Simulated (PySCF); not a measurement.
# AtSe₃⁻, singlet: data card

Computed with PBE in PySCF with At def2-SVPD with ECP60, Se def2-SVPD; scalar-relativistic core potentials, no spin–orbit coupling; density-fitted integrals.

The structure is a minimum.

| Property | Result |
| --- | --- |
| Point group | C3v |
| Bond lengths | At–Se 2.644 Å (×3) |
| Bond angles | Se–At–Se 113.4° (×3) |
| Heat capacity Cp at 298.15 K | 81.2 J/(mol K) |
| Principal quadrupole moments (Buckingham, traceless) about the centre of mass | -9.69, -9.69, 19.38 D Å |
| Dipole moment about the centre of mass | 2.46 D |
| Rotational symmetry number | 3 |
| Highest occupied level | -1.55 eV |
| Lowest empty level | -0.85 eV |
| Zero-point energy | 4.5 kJ/mol |
| Enthalpy at 298.15 K above 0 K | 20.86 kJ/mol |
| Rotational constants | 0.02021, 0.02021, 0.0108 cm⁻¹ |
| Principal polarisabilities | 123.5, 256.1, 256.1 bohr³ |
| Entropy at 298.15 K and 1 bar | 395.9 J/(mol K) |

Harmonic modes (masses in u: At 209.987, Se 79.917):
```
symmetry  ω (cm⁻¹)  IR (km/mol, summed over degenerate members)   μ (u)     type
       e        54                                          0.3   87.20     bend
      a1        60                                          2.1  106.76     bend
      a1       186                                          0.2   86.75  stretch
       e       201                                         93.2  103.18  stretch
```

In C3v the vibrations span 2e + 2a1.

Charges (e); Mulliken and Löwdin values are unreliable with diffuse functions:
```
   atom  Mulliken  Löwdin  polar tensor  Mayer order to At1
    At1      0.71    0.27          1.06                   –
Se2,3,4     -0.57   -0.42         -0.69                0.95
```
Other Mayer orders above 0.3: Se–Se 0.38 (×3).

Mulliken populations on At1 (electrons outside its core potential): s 3.79, p 10.14, d 10.37.

Counting electrons, astatine keeps 2 of its valence electrons outside its bonds, so the VSEPR class is AX3E1 and the expected shape is trigonal pyramidal (C3v), as computed.

Only a few start shapes were tried, so a lower isomer may exist. With an element this heavy the missing spin–orbit coupling can shift these numbers.

The final relaxation and frequency run took roughly 5 core-minutes on a shared host.
